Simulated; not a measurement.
Species: U XLI. Configuration: [Kr] 4d10 4f6.

All-electron calculation, Dirac Kohn-Sham, BLYP, spin-unpolarised, spherical densities, point nucleus; open shells fill j = l - 1/2 first. Program: a radial shooting solver on a logarithmic mesh with Libxc functionals.

Energy parts (eV):
| part | energy |
|---|---|
| total | -739027.83 |
| kinetic | 912185.03 |
| electron-nucleus | -1827172.72 |
| Hartree | 187272.08 |
| exchange-correlation | -11312.22 |

Orbitals (lengths in bohr, moments of r in powers of bohr; <r^-3> diverges for s and p1/2):
orbital  occ.  eigenvalue (eV)  <r^-3>  <1/r>       <r^4>  small-component weight
1s1/2       2        -117435.2       -  123.1   1.953e-07                1.28e-01
2s1/2       2        -23215.25       -  31.10  0.00002650                3.01e-02
2p1/2       2        -22438.68       -  30.97  0.00001518                3.02e-02
2p3/2       4        -18606.13   35350  22.79  0.00002867                2.55e-02
3s1/2       2        -7017.947       -  11.35   0.0009269                1.04e-02
3p1/2       2        -6668.641       -  11.24   0.0007857                1.03e-02
3p3/2       4        -5777.760    8864  9.081    0.001238                8.99e-03
3d3/2       4        -5230.591    1575  8.973   0.0007799                8.86e-03
3d5/2       6        -5049.611    1213  8.539   0.0008877                8.52e-03
4s1/2       2        -2830.706       -  5.078     0.01619                4.10e-03
4p1/2       2        -2673.667       -  4.977     0.01607                4.01e-03
4p3/2       4        -2414.888    2644  4.245     0.02319                3.54e-03
4d3/2       4        -2168.239   455.8  4.103     0.02218                3.36e-03
4d5/2       6        -2117.764   344.7  3.955     0.02439                3.25e-03
4f5/2       6        -1807.308   91.04  3.753     0.01933                2.95e-03
4f7/2       0        -1792.670   85.72  3.698     0.02013                2.90e-03

The highest occupied level is 4f5/2 at -1807.3 eV. Summed over all electrons, <r^2> = 3.308 bohr^2, which gives a Langevin (diamagnetic) susceptibility term of -2.62 x 10^-6 cm^3/mol. For comparison, the ionisation energy in NIST's Atomic Spectra Database is 1830 eV (theoretical). In exact Kohn-Sham theory the highest level is minus the ionisation energy; the functional's error, spin-orbit coupling or QED terms that a run lacks, the filling of open shells and the uncertainty of a tabulated value can all part the two.

Beside tabulated values, note that spin-unpolarised runs miss the spin-polarisation part of the exchange energy of open shells.

Run time: the calculation behind this took 0.12 s of wall time on one thread (processor not recorded).
